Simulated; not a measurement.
Reaction (ligand exchange at a Zn–O bond): `C[S][Zn][OH]` + H₂S → `C[S][Zn][SH]` + H₂O

Program: an electronic-structure code. Geometries: PBE0-D4/def2-TZVP. ΔE: electronic, gas phase. CBS: MP2 limit from def2 TZ/QZ plus the TZ coupled-cluster correction, frozen cores. This one scheme is used for every species. Functionals use def2-TZVPP. Scalar relativity is left out up to krypton. One conformer a species, not always the lowest.

`C[S][Zn][OH]`:

Cartesian coordinates in Å:
```
C -0.872 -0.168 -1.391
S -0.498 -1.389 -0.089
Zn 0.784 -0.278 1.228
O 1.934 0.590 2.264
H -1.521 -0.675 -2.105
H -1.404 0.696 -0.996
H 0.027 0.156 -1.912
H 1.551 1.068 3.001
```

H₂S:

Cartesian coordinates in Å:
```
S 0.576 -0.159 -0.165
H -0.169 0.944 -0.334
H -0.407 -0.785 0.499
```

`C[S][Zn][SH]`:

Cartesian coordinates in Å:
```
C -0.454 1.213 -1.107
S 0.588 -0.258 -1.385
Zn 0.396 -1.318 0.486
S 0.192 -2.407 2.345
H -0.398 1.803 -2.022
H -0.085 1.820 -0.282
H -1.495 0.944 -0.933
H 1.255 -1.797 2.897
```

H₂O:

Z-matrix (Å, degrees):
```
O
H 1 0.960
H 1 0.960 2 105.1
```

```json
{"level": "PBE-D4", "ΔE (kJ/mol)": "-59.3", "difference from CCSD(T)/CBS": "1.4"}
{"level": "ωB97X-V", "ΔE (kJ/mol)": "-55.5", "difference from CCSD(T)/CBS": "5.2"}
{"level": "ωB97M-V", "ΔE (kJ/mol)": "-59.6", "difference from CCSD(T)/CBS": "1.1"}
{"level": "B2PLYP", "ΔE (kJ/mol)": "-53.7", "difference from CCSD(T)/CBS": "7.0"}
{"level": "HF/def2-TZVPP", "ΔE (kJ/mol)": "-63.4", "difference from CCSD(T)/CBS": "-2.7"}
{"level": "SCS-MP2/def2-TZVPP", "ΔE (kJ/mol)": "-52.2", "difference from CCSD(T)/CBS": "8.5"}
{"level": "HF/def2-QZVPP", "ΔE (kJ/mol)": "-60.9", "difference from CCSD(T)/CBS": "-0.2"}
{"level": "MP2/def2-QZVPP", "ΔE (kJ/mol)": "-59.0", "difference from CCSD(T)/CBS": "1.7"}
{"level": "SCS-MP2/def2-QZVPP", "ΔE (kJ/mol)": "-54.6", "difference from CCSD(T)/CBS": "6.1"}
{"level": "HF/CBS(def2)", "ΔE (kJ/mol)": "-60.6", "difference from CCSD(T)/CBS": "0.1"}
{"level": "CCSD(T)/CBS", "ΔE (kJ/mol)": "-60.7", "difference from CCSD(T)/CBS": "0"}
```

Largest T1 diagnostic among the species: 0.015.

From PBE to PBE0 (25 % exact exchange), in def2-TZVPP and without D4, ΔE moves by −6.9 kJ/mol. In def2-TZVPP, CCSD(T) changes the Hartree–Fock value by +8.2 kJ/mol (the triples alone add +0.0 kJ/mol) and MP2 changes it by +6.7 kJ/mol.

CCSD(T)/CBS has its own doubt, a few kJ/mol, so smaller differences from it don't rank the levels.

Wall-clock times of runs on species here (3 to 8 atoms): CCSD(T)/def2-TZVPP single point (2 runs), 0.3 s each on 2 threads; PBE-D4/def2-TZVPP single point (4 runs), 0.2 to 2.1 s each on 2 to 4 threads; PBE0-D4/def2-TZVPP single point (4 runs), 0.2 to 2.9 s each on 2 to 4 threads; PBE0-D4/def2-TZVP vibrational analysis (3 runs), 0.8 to 87 s each on 2 to 4 threads; wB97M-V/def2-TZVPP single point (4 runs), 0.55 to 10 s each on 2 to 4 threads; PBE0-D4/def2-TZVP relaxation (4 runs), 0.6 to 59 s each on 2 to 4 threads. The processor was Intel Xeon Platinum 8488C (where recorded). Some hosts were shared, and the program was a development build.
